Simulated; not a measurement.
Neutral dubnium, 105 electrons, occupied as [Rn] 5f14 6d3 7s2. Calculated with a radial shooting solver on a logarithmic mesh with Libxc functionals: scalar-relativistic Kohn-Sham, r2SCAN, spin-polarised, spherical densities, finite nucleus; open shells are filled with parallel spins first (spin-orbit coupling, left out, can overturn this in heavy ions); meta-GGA in the generalised Kohn-Sham scheme; Fermi nuclear charge, rms radius 5.96 fm (estimated from 0.836 A^(1/3) + 0.57 fm).

Normalised radial functions P(r) = r R(r), r in bohr:

r         6p down  6d down
0.001997   0.0117   0.0001
0.00275    0.0189   0.0002
0.003787   0.0303   0.0004
0.005215   0.0476   0.0010
0.007124   0.0722   0.0022
0.009811   0.1063   0.0048
0.01351    0.1472   0.0103
0.01861    0.1847   0.0211
0.02562    0.1960   0.0410
0.03501    0.1490   0.0715
0.04821    0.0165   0.1110
0.06639   -0.1682   0.1397
0.09143   -0.2678   0.1182
0.1259    -0.1137   0.0127
0.172      0.2263  -0.1344
0.2369     0.3543  -0.1872
0.3262    -0.0501  -0.0208
0.4492    -0.5161   0.2344
0.6186    -0.2715   0.2581
0.852      0.5219  -0.0505
1.164      0.9919  -0.4308
1.603      0.8358  -0.6395
2.207      0.4138  -0.6231
3.04       0.1246  -0.4848
4.186      0.0240  -0.3173
5.719      0.0026  -0.1655
7.876      0.0001  -0.0582
10.85      0.0000  -0.0131

6p down: eigenvalue -36.907 eV, 4 radial nodes at r = 0.0497, 0.141, 0.317, 0.695 bohr, <r> = 1.40 bohr, 90 % of the charge inside 2.03 bohr. 6d down (empty): eigenvalue -1.511 eV, 3 radial nodes at r = 0.129, 0.335, 0.818 bohr, <r> = 2.64 bohr, 90 % of the charge inside 4.36 bohr.

Cost: the run behind this needed 0.58 s (wall time) on one thread (processor not recorded).
